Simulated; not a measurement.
Compare A (`CB(C)[SiH3]`) with its isomer B (`B[SiH2]CC`).

Isolated molecules relaxed with PBE0-D4/def2-TZVP; ΔE leaves out vibrations. CCSD(T)/CBS is the MP2 limit (def2-TZVPP, def2-QZVPP) plus CCSD(T) − MP2 in def2-TZVPP, frozen cores. DFT in def2-TZVPP. One conformer a species, not always the lowest.

(1) Which is lower in electronic energy at CCSD(T)/CBS, and by how much? (Estimate.)

(2) Give E(B) − E(A) in kcal/mol with BLYP-D4, PBE0-D4, B2PLYP, MP2/def2-TZVPP, CCSD(T)/def2-SVP, LDA (SPW92), CCSD(T)/def2-TZVPP. (Estimate.)

(3) Does the order hold for the free energy at 298.15 K (harmonic terms from PBE0-D4)? (An estimate is asked.)

Largest T1 diagnostic: 0.011.

Answers

(1) The calculation gave: A, by 17.8 kcal/mol.

(2) The program gave: BLYP-D4 19.4, PBE0-D4 19.6, B2PLYP 18.3, MP2/def2-TZVPP 17.9, CCSD(T)/def2-SVP 18.6, LDA (SPW92) 22.4, CCSD(T)/def2-TZVPP 17.6. None reverses the order clearly.

(3) The calculation gave: Yes: G(B) − G(A) = +18.8 kcal/mol, for one conformer each. Modes under 60 cm⁻¹, often nearly free rotors, make the harmonic entropy too high.

At CCSD(T), def2-SVP lies +0.8 kcal/mol from the extrapolated value and def2-TZVPP −0.2 kcal/mol. From PBE to PBE0 (25 % exact exchange), in def2-TZVPP and without D4, E(B) − E(A) moves by −0.8 kcal/mol.

Wall times of runs on species here (13 atoms): BLYP-D4/def2-TZVPP single point (2 runs), 1.6 to 1.9 s each; CCSD(T)/def2-SVP single point (2 runs), 2.7 to 3.3 s each; PBE0-D4/def2-TZVP relaxation (2 runs), 35 to 44 s each; PBE0-D4/def2-TZVP vibrational analysis (2 runs), 1.8 to 2.2 min each. They ran on 4 threads of Arm Neoverse V2. The hosts were shared, so the times are rough. The program was a development build.
